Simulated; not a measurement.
Calculated with an electronic-structure code (gas phase, PBE0-D4/def2-TZVP geometries, no zero-point term in ΔE). CCSD(T)/CBS adds triple-zeta CCSD(T) − MP2 to the extrapolated MP2 energy (def2 sets, frozen cores). This one scheme is used for every species. DFT in def2-TZVPP. One conformer a species, not always the lowest.

Reaction (cleavage of the Si–B bond): `B[SiH2]C` + `CCS` → `CCS[SiH2]C` + BH₃

```
         level  ΔE (eV)
     r2SCAN-D4    -0.80
        r2SCAN    -0.78
MP2/def2-TZVPP    -0.93
CCSD/CBS(def2)    -0.81
```

**Question.** What does CCSD(T)/CBS give? (An estimate is asked.)

**Answer.** Computed: -0.83 eV. The listed levels differ from it by 0.03, 0.05, -0.10, 0.02 eV.

Largest T1 diagnostic among the species: 0.011.

From PBE to PBE0 (25 % exact exchange), in def2-TZVPP and without D4, ΔE moves by −0.05 eV. The D4 term adds −0.10 eV with B3LYP and −0.06 eV with PBE0; it sums over pairs of atoms, weighted by their polarisabilities, and B3LYP, whose exchange is more repulsive, gets the larger term.

B3LYP here is the variant with VWN-RPA as its local correlation; programs differ in this.

CCSD(T)/CBS has its own doubt, a few kJ/mol and more with outer-core shells, so smaller differences from it don't rank the levels.

Wall-clock times of runs on species here: PBE0-D4/def2-TZVP vibrational analysis (3 runs), 3.5 to 82 s each. They ran on 2 to 4 threads of Arm Neoverse V2 or Intel Xeon Platinum 8259CL (where recorded). Some shared hosts; development build.
